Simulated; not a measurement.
Species: the curium ion Cm3+. Configuration: [Rn] 5f7. All-electron calculation, Dirac Kohn-Sham, BLYP, spin-unpolarised, spherical densities, point nucleus; open shells fill j = l - 1/2 first. Program: a radial shooting solver on a logarithmic mesh with Libxc functionals.

Spin-orbit splittings of the eigenvalues, e(l+1/2) - e(l-1/2), with zeta = 2 splitting/(2l+1) and mean radii in bohr:

shell  occ.  splitting (eV)  zeta (eV)  <r> j=l-1/2  <r> j=l+1/2
2p        6            4746       3164      0.04253      0.05333
3p        6            1106      737.2       0.1292       0.1486
3d       10           218.5      87.40       0.1278       0.1334
4p        6           294.5      196.4       0.2961       0.3337
4d       10           53.28      21.31       0.3287       0.3397
4f       14           14.38      4.110       0.3250       0.3304
5p        6           73.39      48.93       0.6351       0.7150
5d       10           10.93      4.373       0.7901       0.8179
5f        7           1.410     0.4028        1.194        1.228
6p        6           12.14      8.094        1.491        1.725

The run behind this took 0.17 s of wall time on one thread (processor not recorded).
